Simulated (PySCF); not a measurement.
Someone meant to run DF-B3LYP/def2-SVP (PySCF) on C₃H₆AuN, charge -1, doublet, at a GFN2-xTB geometry (such geometries of metal compounds can be far from the true shape) (the multiplicity is a formal guess) (core potentials on Au) (in this run its highest filled SCF level lies above zero, so its values depend strongly on the basis, on diffuse functions most of all).

The PySCF input:
```python
from pyscf import gto, scf, dft

mol = gto.Mole()
mol.atom = '''
    Au    0.34171143    0.05507365   -0.33703847
    C     1.69981826    0.54047931   -1.83234399
    H     2.59589301   -0.09487127   -1.83550291
    H     2.08123020    1.56807971   -1.76832366
    H     1.28739199    0.45357164   -2.84633168
    C    -2.61680380   -0.72151647    2.75728783
    N    -1.91917145    0.00814549    1.70604424
    C    -0.92838272   -0.42548863    1.07705401
    H    -2.58700067   -0.13211063    3.68165130
    H    -2.19777157   -1.72115018    2.96929065
    H    -3.66853661   -0.84220084    2.47095867
'''
mol.basis = 'def2-svp'
mol.ecp = {'Au': 'def2-svp'}
mol.charge = -1
mol.spin = 1
mol.verbose = 4
mol.build()

mf = dft.RKS(mol)
mf.xc = 'b3lyp'
mf = mf.density_fit(auxbasis='def2-universal-jkfit')
mf.kernel()
mf.analyze()
```

It wrote (shortened):

```
PySCF version 2.14.0

[INPUT] verbose = 4
[INPUT] num. atoms = 11
[INPUT] num. electrons = 51
[INPUT] charge = -1
[INPUT] spin (= nelec alpha-beta = 2S) = 1
[INPUT] symmetry False subgroup None
[INPUT] Mole.unit = angstrom
[INPUT] Symbol           X                Y                Z      unit          X                Y                Z       unit  Magmom
[...]
nuclear repulsion = 202.268442456288
number of shells = 54
number of NR pGTOs = 195
number of NR cGTOs = 118
basis = def2-svp
ecp = {'Au': 'def2-svp'}

******** <class 'pyscf.df.df_jk.DFROKS'> ********
method = DFROKS
initial guess = minao
damping factor = 0
level_shift factor = 0
DIIS = <class 'pyscf.scf.diis.CDIIS'>
diis_start_cycle = 1
diis_space = 8
diis_damp = 0
SCF conv_tol = 1e-09
SCF conv_tol_grad = None
SCF max_cycles = 50
direct_scf = False
num. doubly occ = 25  num. singly occ = 1
XC library pyscf.dft.libxc version 7.1.2
    S. Lehtola, C. Steigemann, M. J. T. Oliveira, and M. A. L. Marques,  SoftwareX 7, 1–5 (2018)
XC functionals = b3lyp
    P. J. Stephens, F. J. Devlin, C. F. Chabalowski, and M. J. Frisch,  J. Phys. Chem. 98, 11623 (1994)
radial grids:
    Treutler-Ahlrichs [JCP 102, 346 (1995); DOI:10.1063/1.469408] (M4) radial grids

becke partition: Becke, JCP 88, 2547 (1988); DOI:10.1063/1.454033
pruning grids: <function nwchem_prune>
grids dens level: 3
symmetrized grids: False
atomic radii adjust function: <function treutler_atomic_radii_adjust>
small_rho_cutoff = 0
Set gradient conv threshold to 3.16228e-05
tot grids = 139416
******** <class 'pyscf.df.df.DF'> ********
auxbasis = def2-universal-jkfit
init E= -296.667742294077
[...]
cycle= 1 E= -306.687903586597  delta_E=  -10  |g|= 2.23  |ddm|= 7.81
[...]
cycle= 2 E= -273.735306031979  delta_E=   33  |g|= 7.07  |ddm|= 26.8

WARN: HOMO 1.5904315348062 >= LUMO 0.0842741090886578

cycle= 3 E= -305.93627362411  delta_E= -32.2  |g|= 1.39  |ddm|= 26.4

WARN: HOMO 0.0545222340132359 >= LUMO -0.00385972868609485

cycle= 4 E= -307.532757685569  delta_E= -1.6  |g|= 1.64  |ddm|= 2.48

WARN: HOMO 0.215475218508429 >= LUMO 0.11979084706031

cycle= 5 E= -308.085568097381  delta_E= -0.553  |g|= 0.586  |ddm|= 4.25
[...]
cycle= 6 E= -308.278081153818  delta_E= -0.193  |g|= 0.36  |ddm|= 4.23
[...]
cycle= 7 E= -308.312505950935  delta_E= -0.0344  |g|= 0.129  |ddm|= 0.275
[...]
cycle= 8 E= -308.317115018741  delta_E= -0.00461  |g|= 0.0625  |ddm|= 0.109
[...]
cycle= 9 E= -308.318289152774  delta_E= -0.00117  |g|= 0.0228  |ddm|= 0.0673
[...]
cycle= 10 E= -308.31842945868  delta_E= -0.00014  |g|= 0.0088  |ddm|= 0.0301
[...]
cycle= 11 E= -308.318447780657  delta_E= -1.83e-05  |g|= 0.0029  |ddm|= 0.0121
[...]
cycle= 12 E= -308.318450350229  delta_E= -2.57e-06  |g|= 0.00123  |ddm|= 0.00518
[...]
cycle= 13 E= -308.318450716005  delta_E= -3.66e-07  |g|= 0.000256  |ddm|= 0.00111
[...]
cycle= 14 E= -308.318450734921  delta_E= -1.89e-08  |g|= 3.45e-05  |ddm|= 0.000275
[...]
cycle= 15 E= -308.318450735632  delta_E= -7.11e-10  |g|= 1.21e-05  |ddm|= 8.46e-05
[...]
Extra cycle  E= -308.318450735564  delta_E= 6.76e-11  |g|= 2.22e-05  |ddm|= 3.78e-05
converged SCF energy = -308.318450735564
**** SCF Summaries ****
Total Energy =                        -308.318450735564113
Nuclear Repulsion Energy =             202.268442456288199
One-electron Energy =                 -881.325295360310292
Two-electron Energy =                  370.738402168457981
Two-electron Coulomb Energy =          409.139391895600227
DFT Exchange-Correlation Energy =      -38.400989727142267
HOMO-LUMO gap [eV] =                     1.629446858203730
**** MO energy ****
                Roothaan           | alpha              | beta
[...]
WARN: System has nonzero charge -1; the dipole moment is origin-dependent.
Location of origin: [0. 0. 0.]

Dipole moment(X, Y, Z, Debye):  0.10634, -0.29680,  0.07530
```

Task: Why isn't this the intended calculation, and what should change?

Result: A restricted method was typed for an open shell. The run ends without an error, but with the result of another method (restricted open-shell): -308.31845 Eh against -308.31954 Eh for the correct input (0.68 kcal/mol). Mend: use the unrestricted one.
```diff
-mf = dft.RKS(mol)
+mf = dft.UKS(mol)
 mf.xc = 'b3lyp'
```
